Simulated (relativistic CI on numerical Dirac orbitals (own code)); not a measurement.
Method of calculation: Dirac-Coulomb-Breit CI, KLI orbitals optimised for each configuration, a model potential for QED, unscaled Slater integrals (own radial code, finite nucleus).

Configuration list (outside the closed core 1s2): 2s2, 2s.2p, 2p2, 2p.3s, 2p.3p, 2s.3s, 2s.3p, 2s.3d, 2s.4s, 2s.4p, 2s.4d, 2s.4f, 2s.5s, 2s.5p, 3s2, 2s.5d, 2s.5f, 2s.5g, 3s.3p, 3p2. Levels of other configurations are missing.

At this charge energies of transitions that change n are usually good to better than 1 %, and those within a shell (Δn = 0) to a few per cent.

Outline of the computed level scheme of At LXXXII. Lowest level of each configuration: 2s2 1S_0 at 0.0 eV; 2s.2p 3P°_0 at 224.9 eV; 2p2 3P_0 at 621.0 eV; 2s.3s 3S_1 at 15254.4 eV; 2s.3p 3P°_1 at 15356.0 eV; 2p.3s 3P°_0 at 15528.2 eV; 2p.3p 3D_1 at 15588.8 eV; 2s.3d 3D_1 at 16229.9 eV; 2s.4s 3S_1 at 20439.8 eV.

Some strong electric-dipole decays among the lowest 36 levels: 2s.3d 3D_2 → 2s.2p 3P°_1 (3.0e+15 s⁻¹); 2s.3d 3D_3 → 2s.2p 3P°_2 (3.0e+15 s⁻¹); 2s.3d 3D_1 → 2s.2p 3P°_0 (2.0e+15 s⁻¹); 2s.3d 1D_2 → 2s.2p 1P°_1 (1.9e+15 s⁻¹); 2p.3p 3P_0 → 2s.2p 3P°_1 (1.5e+15 s⁻¹); 2p.3p 3P_1 → 2s.2p 3P°_2 (1.2e+15 s⁻¹); 2s.3p 1P°_1 → 2s2 1S_0 (1.1e+15 s⁻¹); 2p.3p 3D_1 → 2s.2p 3P°_1 (9.7e+14 s⁻¹).

LS names give the leading component of a level, which can be under half, so a name can repeat, a term be missing and a line seem to break the LS rules.

The calculation behind this took 0.9 s of wall time on one thread (processor not recorded).
